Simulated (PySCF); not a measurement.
Job file and geometry (Å, from GFN2-xTB) of an NMR shielding run on SMILES CC#[C][Ge@@]([SiH3])([Br])[CH2]C, C₅H₁₁BrGeSi, PySCF, GIAO PBE0/pcSseg-1 NMR shielding, non-relativistic, gas phase; density fitting, a coarse starting grid and PySCF grid level 2 are the driver's defaults:

```
$ OMP_NUM_THREADS=1 python probes_run.py task.json out

{"job": {"kind": "nmr", "xc": "PBE0", "basis": "pcSseg-1"}, "charge": 0, "multiplicity": 1}
C      4.099325    -0.363626    -0.267333
C      2.666321    -0.188814    -0.343365
C      1.469271    -0.046522    -0.394799
Ge    -0.420143     0.242969    -0.535315
Si    -1.046802     2.501661    -0.101010
Br    -0.823763    -0.257806    -2.788084
C     -1.328691    -1.261823     0.448149
C     -2.843638    -1.209413     0.321423
H      4.483560    -0.680920    -1.236394
H      4.343804    -1.121680     0.476546
H      4.573972     0.576618     0.013717
H     -2.479101     2.552469     0.187849
H     -0.288429     2.945143     1.066057
H     -0.741362     3.331946    -1.262135
H     -0.954287    -2.211543     0.059370
H     -1.034922    -1.206471     1.497668
H     -3.237776    -0.283707     0.741283
H     -3.303726    -2.043992     0.848994
H     -3.143416    -1.265238    -0.724917
```

**Question.** Write the output of this run.

**Answer.** 
```
coarse grid: 74256 points
cycle   1  E = -5136.2295354625  dE = -1.326e+00  |g| = 1.194e+00  |ddm| = 4.625e+00
cycle   2  E = -5136.1824257670  dE =  4.711e-02  |g| = 1.126e+00  |ddm| = 1.766e+00
cycle   3  E = -5136.3430221869  dE = -1.606e-01  |g| = 2.029e-01  |ddm| = 1.160e+00
cycle   4  E = -5136.3488701573  dE = -5.848e-03  |g| = 4.444e-02  |ddm| = 2.138e-01
cycle   5  E = -5136.3490835587  dE = -2.134e-04  |g| = 2.178e-02  |ddm| = 5.127e-02
cycle   6  E = -5136.3491944245  dE = -1.109e-04  |g| = 6.415e-03  |ddm| = 2.003e-02
cycle   7  E = -5136.3492043532  dE = -9.929e-06  |g| = 1.195e-03  |ddm| = 5.821e-03
final grid: 153176 points
cycle   8  E = -5136.3491929028  dE =  2.780e-07  |g| = 1.684e-03  |ddm| = 3.902e-03
cycle   9  E = -5136.3491916120  dE =  1.291e-06  |g| = 2.860e-03  |ddm| = 3.967e-03
cycle  10  E = -5136.3491935535  dE = -1.941e-06  |g| = 5.889e-04  |ddm| = 2.366e-03
cycle  11  E = -5136.3491936425  dE = -8.902e-08  |g| = 4.755e-05  |ddm| = 5.349e-04
cycle  12  E = -5136.3491936429  dE = -4.229e-10  |g| = 1.299e-05  |ddm| = 5.849e-05
converged SCF energy = -5136.3491936429

GIAO shielding tensors (ppm)
atom      isotropic    diamagn.    paramagn.     s11        s22        s33       span
  0 C      180.868     253.222     -72.354    172.259    172.684    197.662     25.403
  1 C       72.228     275.355    -203.127    -19.649    -14.281    250.613    270.262
  2 C       98.170     272.415    -174.245      3.765     15.814    274.930    271.165
  3 Ge    1338.439    2758.499   -1420.060   1210.987   1377.166   1427.164    216.177
  4 Si     451.663     879.807    -428.144    427.187    456.037    471.764     44.577
  5 Br    2627.564    3125.031    -497.467   2448.787   2502.877   2931.027    482.241
  6 C      158.935     251.627     -92.692    148.748    150.835    177.222     28.474
  7 C      176.164     245.723     -69.559    167.631    173.201    187.660     20.029
  8 H       29.575      27.618       1.957     24.180     28.208     36.337     12.157
  9 H       29.658      29.662      -0.004     24.270     27.983     36.721     12.450
 10 H       29.636      28.572       1.064     24.263     28.016     36.630     12.366
 11 H       27.916      28.296      -0.380     23.535     26.577     33.635     10.100
 12 H       28.006      28.707      -0.700     23.836     25.784     34.399     10.562
 13 H       27.954      28.001      -0.047     23.701     26.500     33.660      9.959
 14 H       30.003      32.412      -2.409     25.351     29.148     35.510     10.159
 15 H       30.201      33.295      -3.094     24.870     28.954     36.778     11.908
 16 H       30.718      29.693       1.025     25.211     29.908     37.036     11.826
 17 H       30.306      27.009       3.297     24.926     26.927     39.065     14.139
 18 H       30.143      29.096       1.047     24.074     31.676     34.678     10.604
```

Relativistic effects, spin–orbit coupling among them, are left out; they matter for Br, Ge and for the light atoms bonded to it.

Size and cost of the density-fitted run: 246 basis functions, 110 s wall time on 1 thread of an Arm Neoverse N1, shared host; peak memory 1.1 GiB.
